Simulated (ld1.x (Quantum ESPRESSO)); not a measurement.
## PBE ultrasoft dataset for Zn (Z = 30), scalar-relativistic all-electron reference.

ld1.x (Quantum ESPRESSO) 7.5 input, shortened:

```
&input
   title='Zn', zed=30., rel=1, dft='PBE', iswitch=3,
   config='[Ar] 3d10 4s2 4p0'
 /
 &inputp
   pseudotype=3, tm=.true., lloc=-1, rcloc=0.75,
   nlcc=.false.,
   which_augfun='PSQ', rmatch_augfun_nc=.true.
 /
6
4S  1  0   2.00   0.00  1.20  1.65  0.0
4S  1  0   0.00   0.10  1.20  1.65  0.0
3P  2  1   6.00   0.00  1.10  1.55  0.0
4P  3  1   0.00   0.00  1.10  1.55  0.0
3D  3  2  10.00   0.00  0.55  0.65  0.0
3D  3  2   0.00  -0.35  0.55  0.65  0.0
 &test
   configts(1)='3p6 3d10 4s2 4p0'
 /
```

All-electron outer shells of the reference configuration (PBE, scalar-relativistic, ld1.x):

```
shell  level (eV)  outermost node (bohr)  outermost maximum (bohr)
   2p    -1004.03                      –                      0.15
   3s     -129.23                   0.28                      0.59
   3p      -83.40                   0.25                      0.59
   3d      -10.14                      –                      0.57
   4s       -5.98                   0.85                      2.09
   4p       -1.12                   0.92                      3.08
```

(1) Is a potential produced?

## Answers

(1) No. ld1.x (Quantum ESPRESSO) 7.5 stopped with "run_pseudo: Errors in PS-KS equation": the pseudo-atom solver did not find the valence states with the expected number of nodes, which is the usual sign of a ghost state. Before that it printed "Warning: n=1, l=0 expected 0 nodes, found 1".

Time and hardware: the calculation behind this lasted 1 s of wall time on one thread (processor not recorded).
